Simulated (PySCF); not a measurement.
C₂H₅FInN, SMILES C=[CH][In]([NH2])[F].

The structure is a stationary point at B3LYP-D3(BJ)/def2-SVP. The structure was generated by enumeration; whether it is a known compound was not checked. The def2 effective core potentials stand for the cores of In; spin–orbit coupling is left out. Other conformers were not sampled.

Two levels are set side by side: TDA-PBE/def2-SVPD (PySCF) and TDA-PBE0/def2-SVPD (PySCF). Vertical, same geometry. The lowest singlet is HOMO→LUMO 70 %, HOMO→LUMO+1 26 % with PBE and HOMO→LUMO+1 92 % with the other functional; states are paired by order. Differences are taken from unrounded values.

```
quantity                               TDA-PBE0
-------------------------------------  --------
lowest singlet excitation (eV)             5.07
lowest triplet excitation (TDA) (eV)       4.10
first bright state (f over 0.05) (eV)      6.58
its oscillator strength                    0.07
```

Question: What does TDA-PBE give, and how far is it from TDA-PBE0? (Estimate from the structure and the level; the computed values follow.)

Answer: 
```csv
quantity,TDA-PBE,TDA-PBE minus TDA-PBE0
lowest singlet excitation (eV),4.13,-0.95
lowest triplet excitation (TDA) (eV),3.60,-0.50
first bright state (f over 0.05) (eV),4.48,-2.11
its oscillator strength,0.06,-0.01
```

A lower first singlet is the usual sign of a functional without exact exchange. Differences between two approximate levels are no errors against the true value.

Rough cost on one machine, each run with all the roots and properties that it gave: TDA-PBE0 against TDA-PBE about 2 times.
